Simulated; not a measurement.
Er V, 64 electrons, occupied as [Xe] 4f9 6s1 (not the ground configuration).

Calculated with a radial shooting solver on a logarithmic mesh with Libxc functionals: Dirac Kohn-Sham, RPBE, spin-unpolarised, spherical densities, finite nucleus; open shells fill j = l - 1/2 first; Fermi nuclear charge, rms radius 5.2516 fm.

Energy parts (Ry):
part                       energy
total                 -26189.2496
kinetic                28904.0297
electron-nucleus      -64487.2744
Hartree                 9948.1181
exchange-correlation    -554.1231

Orbitals (lengths in bohr, moments of r in powers of bohr; r(max) is where P^2 peaks):
orbital,occ.,eigenvalue (Ry),r(max),small-component weight
1s1/2,2,-4216.064,0.01286,6.48e-02
2s1/2,2,-712.1142,0.07341,1.45e-02
2p1/2,2,-678.4986,0.05513,1.45e-02
2p3/2,4,-611.1330,0.06135,1.33e-02
3s1/2,2,-163.6478,0.2074,4.66e-03
3p1/2,2,-148.8942,0.1950,4.60e-03
3p3/2,4,-134.7494,0.2080,4.26e-03
3d3/2,4,-109.5128,0.1643,4.14e-03
3d5/2,6,-106.4236,0.1679,4.05e-03
4s1/2,2,-36.35589,0.4737,1.51e-03
4p1/2,2,-30.44633,0.4757,1.43e-03
4p3/2,4,-27.22527,0.5030,1.31e-03
4d3/2,4,-17.48219,0.5048,1.13e-03
4d5/2,6,-16.88956,0.5136,1.10e-03
4f5/2,6,-5.04958,0.4939,7.39e-04
4f7/2,3,-4.95412,0.4985,7.26e-04
5s1/2,2,-7.86231,1.079,3.51e-04
5p1/2,2,-6.10536,1.157,2.94e-04
5p3/2,4,-5.59613,1.228,2.64e-04
5d3/2,0,-3.17227,1.502,1.61e-04
5d5/2,0,-3.11209,1.530,1.56e-04
5f5/2,0,-1.34539,2.961,4.67e-05
5f7/2,0,-1.34190,2.977,4.67e-05
6s1/2,1,-2.64897,2.476,8.58e-05
6p1/2,0,-2.17675,2.785,6.95e-05
6p3/2,0,-2.07613,2.928,6.47e-05
7s1/2,0,-1.33770,4.783,3.87e-05

The highest occupied level is 6s1/2 at -36.041 eV. The configuration is held as typed, so some empty levels lie below it. Summed over all electrons, <r^2> = 35.94 bohr^2, which gives a Langevin (diamagnetic) susceptibility term of -28.5 x 10^-6 cm^3/mol. The density falls to 0.001 e/bohr^3 at r = 3.75 bohr.

Run time: the calculation behind this took 0.17 s (wall time) on one thread (processor not recorded).
